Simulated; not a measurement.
Reactions of `C[SiH](O)O[SiH3]`.

Calculated with an electronic-structure code (gas phase, PBE0-D4/def2-TZVP geometries, no zero-point term in ΔE). CCSD(T)/CBS is the MP2 limit (def2-TZVPP, def2-QZVPP) plus CCSD(T) − MP2 in def2-TZVPP, frozen cores. This one scheme is used for every species, atoms too. For atomizations the MP2-based limit and the directly extrapolated one differ by several kJ/mol either way, and by 10 to 25 for some Ge, Se and Sn compounds, so smaller differences from it don't rank the levels. DFT in def2-TZVPP. No spin–orbit coupling; open shells (•) take unrestricted orbitals. Spin–orbit coupling would lower the free atoms: a little for C, O, Si. Each species was taken in one conformer, which may not be the lowest.

| reaction | CCSD(T)/CBS(def2) (kJ/mol) |
| --- | --- |
| `C[SiH](O)O[SiH3]` → C• + 8 H• + 2 O• + 2 Si• | 4822 |
| `C[SiH](O)O[SiH3]` → CH₃OH + `[SiH]O[SiH3]` | 416 |
| `C[SiH](O)O[SiH3]` → `C[SiH]([O])O`• + `[SiH3]`• | ? |
| `C[SiH](O)O[SiH3]` + H₂S → `C[SiH](O)S` + `O[SiH3]` | 61 |
| `C[SiH](O)O[SiH3]` → `CO[SiH](O)[SiH3]` | 220 |
| `C[SiH](O)O[SiH3]` + SiH₄ → `O[SiH]([SiH3])O[SiH3]` + CH₄ | 16 |
| `C[SiH](O)O[SiH3]` → `C[SiH2][SiH](O)O` | 130 |
| `C[SiH](O)O[SiH3]` → `O[SiH2]C(O)[SiH3]` | ? |
| `C[SiH](O)O[SiH3]` + `[AlH3]` → `C[SiH]([AlH2])O[SiH3]` + H₂O | ? |
| `C[SiH](O)O[SiH3]` → `O[SiH2]C[SiH2]O` | 111 |

(1) Fill in the missing values. (An estimate is asked.)

Largest T1 diagnostic: 0.018, for `C[SiH]([O])O`•.

Answers

(1) Computed: `C[SiH](O)O[SiH3]` → `C[SiH]([O])O`• + `[SiH3]`•: +562.3 kJ/mol; `C[SiH](O)O[SiH3]` → `O[SiH2]C(O)[SiH3]`: +344.0 kJ/mol; `C[SiH](O)O[SiH3]` + `[AlH3]` → `C[SiH]([AlH2])O[SiH3]` + H₂O: +125.2 kJ/mol.

Wall-clock times of runs on species here (3 to 14 atoms): PBE0-D4/def2-TZVPP single point (18 runs), 0.2 to 12 s each on 2 to 4 threads, plus one NVIDIA H100 GPU for 2 of the runs; PBE0-D4/def2-TZVP vibrational analysis (14 runs), 0.8 s to 4.1 min each on 2 to 4 threads, plus one NVIDIA H100 GPU for one of the runs. They ran on various AMD EPYC and Arm Neoverse processors (where recorded). Some hosts and some GPUs were shared with other jobs. The program was a development build.
